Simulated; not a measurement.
Start from `CCO[SiH2]Cl` and change one atom or group to get `CC(C)O[SiH2]Cl`.

PBE0-D4/def2-TZVP geometries, multiplicity 1. Each molecule was computed in one conformer, which needn't be the lowest.

```json
{"property": "size of the dipole moment (B3LYP/def2-TZVPP) / D", "`CCO[SiH2]Cl`": "1.65"}
{"property": "HOMO energy (B3LYP/def2-TZVPP) / eV", "`CCO[SiH2]Cl`": "-8.33"}
{"property": "HOMO–LUMO gap (B3LYP/def2-TZVPP) / eV", "`CCO[SiH2]Cl`": "8.68"}
{"property": "LUMO energy (PBE0/def2-TZVPP) / eV", "`CCO[SiH2]Cl`": "0.56"}
{"property": "size of the dipole moment (PBE/def2-TZVPP) / D", "`CCO[SiH2]Cl`": "1.62"}
{"property": "HOMO–LUMO gap (ωB97M-V/def2-TZVPP) / eV", "`CCO[SiH2]Cl`": "13.16"}
```

What does the change do to each property? (Estimate.)

The calculation gave: 
| property | `CC(C)O[SiH2]Cl` | shift |
| --- | --- | --- |
| size of the dipole moment (B3LYP/def2-TZVPP) / D | 1.76 | 0.11 |
| HOMO energy (B3LYP/def2-TZVPP) / eV | -8.26 | 0.07 |
| HOMO–LUMO gap (B3LYP/def2-TZVPP) / eV | 8.63 | -0.05 |
| LUMO energy (PBE0/def2-TZVPP) / eV | 0.57 | 0.01 |
| size of the dipole moment (PBE/def2-TZVPP) / D | 1.73 | 0.11 |
| HOMO–LUMO gap (ωB97M-V/def2-TZVPP) / eV | 13.09 | -0.07 |

Dipoles are sizes alone; their direction can turn.

B3LYP here is the variant with VWN-RPA as its local correlation; programs differ in this.

Positive LUMOs are unbound, so they and the gaps depend on the basis.

Wall-clock times of runs on species here (12 to 15 atoms): PBE0-D4/def2-TZVPP single point (2 runs), 6 to 9.5 s each on 2 to 4 threads, plus one NVIDIA H100 GPU for one of the runs; PBE0-D4/def2-TZVP vibrational analysis, 5.1 min on 4 threads. They ran on AMD EPYC 7R13 or Arm Neoverse N1. The hosts and some GPUs were shared with other jobs. The program was a development build.
